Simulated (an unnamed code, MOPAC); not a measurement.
Species: CH7N2Si, net charge 0, doublet state. SMILES: N[Si](N)C

Atoms: C1, Si2, N3, N4, H5, H6, H7, H8, H9, H10, H11. Bonds: C1-Si2, C1-H5, C1-H6, C1-H7, Si2-N3, Si2-N4, N3-H8, N3-H9, N4-H10, N4-H11.

Bond lengths (Å) and angles (degrees) optimised at AM1 with MOPAC; HF/STO-3G with the unnamed code; B3LYP/LANL2DZ with the unnamed code, each started from the B3LYP-D3(BJ)/def2-TZVP structure (unnamed code) of the last column. A row stands for all coordinates that are equal there; 11 of 23 kinds are shown. No wavenumbers were computed at HF/STO-3G, B3LYP/LANL2DZ, so these may be saddle points.

| coordinate | AM1 | HF/STO-3G | B3LYP/LANL2DZ | B3LYP-D3(BJ)/def2-TZVP |
|---|---|---|---|---|
| C1-Si2 | 1.813 | 1.874 | 1.913 | 1.888 |
| C1-H5 | 1.115 | 1.083 | 1.099 | 1.094 |
| C1-H6 | 1.115 | 1.083 | 1.098 | 1.092 |
| C1-H7 | 1.115 | 1.083 | 1.096 | 1.091 |
| Si2-N3 | 1.691 | 1.757 | 1.756 | 1.722 |
| Si2-N4 | 1.691 | 1.757 | 1.756 | 1.733 |
| N3-H8 | 0.984 | 1.025 | 1.012 | 1.005 |
| N3-H9 | 0.984 | 1.025 | 1.014 | 1.009 |
| C1-Si2-N3 | 113.1 | 106.8 | 114.5 | 114.7 |
| C1-Si2-N4 | 113.0 | 106.8 | 105.4 | 105.4 |
| N3-Si2-N4 | 115.2 | 105.3 | 105.1 | 105.3 |

Mean signed difference of all 10 bond lengths from B3LYP-D3(BJ)/def2-TZVP: AM1 -0.018 Å, HF/STO-3G 0.008 Å, B3LYP/LANL2DZ 0.012 Å.
